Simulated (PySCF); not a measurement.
# Fine-structure interval of Bh⁷⁶⁺ by level of theory

Bh⁷⁶⁺ [Ar] 3d10 4s2 4p1 [4p1/2^1, M_J = 1/2] → Bh⁷⁶⁺ [Ar] 3d10 4s2 4p1 [4p3/2^1, M_J = 3/2], as a difference of total energies. All numbers are calculated (PySCF 2.14, the two-component X2C-1e Hamiltonian, in an uncontracted even-tempered set (15 s from 17 bohr⁻², ratio 2.8; 14 p from 22 bohr⁻², ratio 2.8; 8 d from 39 bohr⁻², ratio 2.8; 4 f from 86 bohr⁻², ratio 3)). Correlated levels: [Ne] frozen; the 64 highest virtual spinors dropped. "Screened" scales the spin-orbit matrix elements by Boettger's factors to mimic the two-electron term; Breit and QED terms are absent.

| method | fine-structure interval (cm⁻¹) |
| --- | --- |
| GHF (screened spin-orbit) | 5882100 |
| GMP2 (screened spin-orbit) | 5877100 |
| GHF (bare spin-orbit) | 6031000 |
